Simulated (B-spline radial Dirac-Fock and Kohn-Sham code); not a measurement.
U⁶⁴⁺: scattering cross sections and density moments

System: the U⁶⁴⁺ ion in the configuration 1s2 2s2 2p6 3s2 3p6 3d10.

Input file task.json (cfg lists n, l and occupation; rrms is the nuclear radius in fm):

```json
{"items": [{
  "Z": 92,
  "q": 64,
  "cfg": [[1, 0, 2], [2, 0, 2], [2, 1, 6], [3, 0, 2], [3, 1, 6], [3, 2, 10]],
  "A": 238,
  "rrms": 5.8571,
  "do": ["scatter"],
  "s": [0.0, 0.05, 0.1, 0.15, 0.2, 0.25, 0.3, 0.35, 0.4, 0.45, 0.5, 0.6, 0.7, 0.8, 0.9, 1.0, 1.1, 1.2, 1.4, 1.6, 1.8, 2.0, 2.5, 3.0, 3.5, 4.0, 5.0, 6.0],
  "pz": [0, 0.1, 0.2, 0.3, 0.4, 0.5, 0.6, 0.8, 1.0, 1.2, 1.4, 1.6, 1.8, 2.0, 2.5, 3.0, 4.0, 5.0, 7.0, 10.0, 15.0, 20.0, 30.0, 40.0, 60.0, 100.0],
  "hv_scatter": [1000, 2000, 8047.8, 10000, 20000, 30000, 50000, 100000]
}]}
```

Command: `python xray_run.py task.json out`

Model: relativistic Hartree-Fock (Dirac-Fock) wave functions, averaged over the configuration. Program: a radial B-spline solver.

- Sum of ⟨r⟩: 2.956 bohr
- Sum of ⟨r²⟩: 0.4332 bohr²
- Sum of ⟨1/r⟩: 632.73 per bohr
- Langevin diamagnetic susceptibility: -0.343 × 10⁻⁶ cm³/mol
- Lamb shielding (α²/3)Σ⟨1/r⟩: 11230 ppm

Coherent scattering is the Thomson cross section weighted by f₀², without anomalous dispersion; incoherent scattering is Klein-Nishina weighted by S. The Lamb formula is the non-relativistic shielding expression. Electron correlation is left out. A dash stands where the photon energy is too low for the approximation behind that column; near and below the binding energies the other columns are rough too.

```
hν (keV)  coherent (b)  incoherent (b)  incoherent per electron (b)
       1         521.2               –                            –
       2         520.0               –                            –
  8.0478         497.4               –                            –
      10         485.1               –                            –
      20         398.1               –                            –
      30         302.8               –                            –
      50         171.4           5.528                        0.197
     100         64.73           8.192                        0.293
```

Values without a named source are computed, but for edge energies of neutral atoms, which are taken from tables.
